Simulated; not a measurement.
Results of a calculation; reference values are marked as such.
Q: These are the eigenvalues of the occupied orbitals of an atom or ion with whole-number occupations (eV). Level of theory: Dirac Kohn-Sham, exchange-only PBE, spin-unpolarised, spherical densities, finite nucleus; Fermi nuclear charge, rms radius of each element as measured or else 0.836 A^(1/3) + 0.57 fm (a radial shooting solver on a logarithmic mesh with Libxc functionals).

orbital  eigenvalue
1s1/2     -128440.4
2s1/2     -24450.97
2p1/2     -23645.29
2p3/2     -18906.35
3s1/2     -6318.007
3p1/2     -5943.808
3p3/2     -4839.762
3d3/2     -4244.552
3d5/2     -4026.085
4s1/2     -1709.750
4p1/2     -1537.538
4p3/2     -1243.387
4d3/2     -968.9620
4d5/2     -915.6487
4f5/2     -554.4138
4f7/2     -540.0095
5s1/2     -449.0972
5p1/2     -379.6393
5p3/2     -305.7976
5d3/2     -203.1042
5d5/2     -191.8874
6s1/2     -124.9627
6p1/2     -102.5466
6p3/2      -87.6176
5f5/2      -79.4214

Which element is it, and in what charge state? The configuration may be excited. Open shells, if any, fill j = l - 1/2 first.

A: Z = 96, curium, charge +6: Cm6+ in [Rn] 5f4. The list shows which subshells hold electrons but not how many an open one holds; the 1s level, -4720.1 hartree, gives Z - s = 97.2 by -(Z - s)^2/2, which with screening and relativity narrows Z to a few neighbours, and the depths of the outer levels then fix element, charge and occupations together.

Cost: the run behind this took 0.17 s on one thread (processor not recorded).
